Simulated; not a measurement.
Results of a calculation; reference values are marked as such.
Task: The francium ion Fr69+, 18 electrons, occupied as [Ar]. Level of theory: Dirac Kohn-Sham, PBE, spin-unpolarised, spherical densities, finite nucleus; Fermi nuclear charge, rms radius 5.6951 fm (a radial shooting solver on a logarithmic mesh with Libxc functionals). Some entries of the table are withheld. Estimate them.

| orbital | occ. | eigenvalue (eV) | <1/r> (bohr^-1) |
|---|---|---|---|
| 1s1/2 | 2 | -106860.0 | (1) |
| 2s1/2 | 2 | -24080.36 | 28.06 |
| 2p1/2 | 2 | -23454.25 | 27.96 |
| 2p3/2 | 4 | -20499.78 | 21.55 |
| 3s1/2 | 2 | -9454.207 | 10.98 |
| 3p1/2 | 2 | -9214.749 | (2) |
| 3p3/2 | 4 | -8436.312 | (3) |
| 3d3/2 | 0 | (4) | 9.010 |
| 3d5/2 | 0 | (5) | 8.638 |
| 4s1/2 | 0 | (6) | 5.656 |
| 4p1/2 | 0 | -4853.993 | 5.609 |
| 4p3/2 | 0 | -4552.570 | 4.935 |

Result: 
(1) 1s1/2 <1/r> (bohr^-1): 111.3
(2) 3p1/2 <1/r> (bohr^-1): 10.90
(3) 3p3/2 <1/r> (bohr^-1): 9.150
(4) 3d3/2 eigenvalue (eV): -8118.777
(5) 3d5/2 eigenvalue (eV): -7945.128
(6) 4s1/2 eigenvalue (eV): -4958.137

Cost: the run behind this needed 0.06 s on one thread (processor not recorded).
